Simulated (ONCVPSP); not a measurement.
Building the ONCV potential for Eu (Z = 63) (PBE, scalar-relativistic).

The input file (ONCVPSP 4.0.1):

```
# ATOM AND REFERENCE CONFIGURATION
# atsym  z   nc   nv     iexc    psfile
  Eu 63.00    9    5        4      upf
#
#   n    l    f
    1    0    2.00
    2    0    2.00
    2    1    6.00
    3    0    2.00
    3    1    6.00
    3    2   10.00
    4    0    2.00
    4    1    6.00
    4    2   10.00
    4    3    6.00
    5    0    2.00
    5    1    6.00
    5    2    1.00
    6    0    2.00
#
# PSEUDOPOTENTIAL AND OPTIMIZATION
# lmax
    3
#
#   l,   rc,      ep,       ncon, nbas, qcut
    0    2.40    0.00    3    7    3.90
    1    2.25    0.00    3    6    4.80
    2    3.60    0.00    5   10    4.80
    3    0.75    0.00    3    6   14.40
#
# LOCAL POTENTIAL
# lloc, lpopt,  rc(5),   dvloc0
    4    5    0.50    4.00
#
# VANDERBILT-KLEINMAN-BYLANDER PROJECTORs
# l, nproj, debl
    0    2    3.80
    1    2    2.40
    2    3    2.50
    3    2    2.00
#
# MODEL CORE CHARGE
# icmod, fcfact, rcfact
    3    2.25    1.40
#
# LOG DERIVATIVE ANALYSIS
# epsh1, epsh2, depsh
   -3.00    5.00    0.02
#
# OUTPUT GRID
# rlmax, drl
    6.00    0.01
#
# TEST CONFIGURATIONS
# ncnf
    4
# nvcnf
#   n    l    f
    5
    4    3    7.00
    5    0    2.00
    5    1    6.00
    5    2    0.00
    6    0    2.00
#
    5
    4    3    7.00
    5    0    2.00
    5    1    6.00
    5    2    0.00
    6    0    1.00
#
    5
    4    3    7.00
    5    0    2.00
    5    1    6.00
    5    2    0.00
    6    0    0.00
#
    5
    4    3    7.00
    5    0    2.00
    5    1    6.00
    5    2    0.50
    6    0    1.50
#
```

Command:

```bash
oncvpsp.x < Eu.dat > Eu.out
```

Output (shortened: citation, most of the input echo, consistency checks and plot data are left out):

```
[... start of the log left out ...]

   4   3       -0.307981       -0.250029    378.35

 Testing for highly-localized positive-energy ghosts
       l    <radius>/rc     E Basis Diag.   E Cutoff

       2        0.596964        0.943356     51.89  WARNING - GHOST(+)

       2        0.507314       16.757284     51.89  WARNING - GHOST(+)

Test configuration 0

   n   l     f        eae           eps        diff
   1   0  2.0000-1777.84751242
   2   0  2.0000 -292.15395166
   2   1  6.0000 -260.30477157
   3   0  2.0000  -64.51385757
   3   1  6.0000  -54.60415975
   3   2 10.0000  -41.36124464
   4   0  2.0000  -13.01567717
   4   1  6.0000   -9.75108000
   4   2 10.0000   -5.20290934
   4   3  6.0000   -0.30734117   -0.30798068   -6.40D-04
   5   0  2.0000   -1.77218436   -1.77217128    1.31D-05
   5   1  6.0000   -0.97881682   -0.97880811    8.70D-06
   5   2  1.0000   -0.09699007   -0.09699172   -1.65D-06
   6   0  2.0000   -0.14919075   -0.14918348    7.26D-06

    Total energies and differences
      AE_ref= -1.08439384D+04  AE_tst= -1.08439384D+04  dif=  0.00D+00
      PS_ref= -9.65968280D+01  PS_tst= -9.65968280D+01  dif= -4.83D-13
      PSP excitation error=  4.83D-13

Test configuration 1

sratom123: lschfb convergence ERROR n,l,iter=   4   3   4
```

The run stopped because the all-electron bound-state solver failed for one shell.

The run took about 3.1 s on one core of a shared server CPU.
